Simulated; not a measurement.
The numbers below are computed, except where a source is named.
All-electron atom: S IV in [Ne] 3s2 3p1 (the NIST ground configuration).

Code: a radial shooting solver on a logarithmic mesh with Libxc functionals. Model: scalar-relativistic Kohn-Sham, LDA (Slater exchange, Perdew-Zunger correlation), spin-polarised, spherical densities, point nucleus; open shells are filled with parallel spins first.

Energy parts (hartree):
total: -395.32916
kinetic: 396.60322
electron-nucleus: -924.63943
Hartree: 155.80866
exchange-correlation: -23.10160

Orbitals (lengths in bohr, moments of r in powers of bohr; r(max) is where P^2 peaks):
[
 {"orbital": "1s up", "occ.": "1", "eigenvalue (hartree)": "-89.68581", "<r^2>": "0.01270", "r(max)": "0.06348", "<r>": "0.09715"},
 {"orbital": "1s down", "occ.": "1", "eigenvalue (hartree)": "-89.67772", "<r^2>": "0.01270", "r(max)": "0.06347", "<r>": "0.09714"},
 {"orbital": "2s up", "occ.": "1", "eigenvalue (hartree)": "-9.27926", "<r^2>": "0.2741", "r(max)": "0.3889", "<r>": "0.4799"},
 {"orbital": "2s down", "occ.": "1", "eigenvalue (hartree)": "-9.27019", "<r^2>": "0.2737", "r(max)": "0.3889", "<r>": "0.4796"},
 {"orbital": "2p up", "occ.": "3", "eigenvalue (hartree)": "-7.29178", "<r^2>": "0.2438", "r(max)": "0.3247", "<r>": "0.4417"},
 {"orbital": "2p down", "occ.": "3", "eigenvalue (hartree)": "-7.28053", "<r^2>": "0.2433", "r(max)": "0.3248", "<r>": "0.4414"},
 {"orbital": "3s up", "occ.": "1", "eigenvalue (hartree)": "-1.94353", "<r^2>": "2.630", "r(max)": "1.335", "<r>": "1.517"},
 {"orbital": "3s down", "occ.": "1", "eigenvalue (hartree)": "-1.89341", "<r^2>": "2.651", "r(max)": "1.335", "<r>": "1.522"},
 {"orbital": "3p up", "occ.": "1", "eigenvalue (hartree)": "-1.50641", "<r^2>": "3.160", "r(max)": "1.434", "<r>": "1.653"},
 {"orbital": "3p down", "occ.": "0", "eigenvalue (hartree)": "-1.45851", "<r^2>": "3.211", "r(max)": "1.436", "<r>": "1.665"},
 {"orbital": "3d up", "occ.": "0", "eigenvalue (hartree)": "-0.90709", "<r^2>": "4.558", "r(max)": "1.618", "<r>": "1.965"},
 {"orbital": "3d down", "occ.": "0", "eigenvalue (hartree)": "-0.86632", "<r^2>": "4.768", "r(max)": "1.638", "<r>": "2.006"},
 {"orbital": "4s up", "occ.": "0", "eigenvalue (hartree)": "-0.70386", "<r^2>": "13.30", "r(max)": "3.255", "<r>": "3.434"},
 {"orbital": "4s down", "occ.": "0", "eigenvalue (hartree)": "-0.68978", "<r^2>": "13.69", "r(max)": "3.299", "<r>": "3.485"}
]

The highest occupied level is 3p up at -40.991 eV. Spin moment in Bohr magnetons: 1. For comparison, the ionisation energy in NIST's Atomic Spectra Database is 47.22 eV (semi-empirical). In exact Kohn-Sham theory the highest level is minus the ionisation energy, but local and semilocal functionals leave it too shallow, through self-interaction and a potential that decays too fast; potentials with the right tail come closer. The density falls to 0.001 e/bohr^3 at r = 3.10 bohr.

The calculation behind this took 0.11 s of wall time on one thread (processor not recorded).
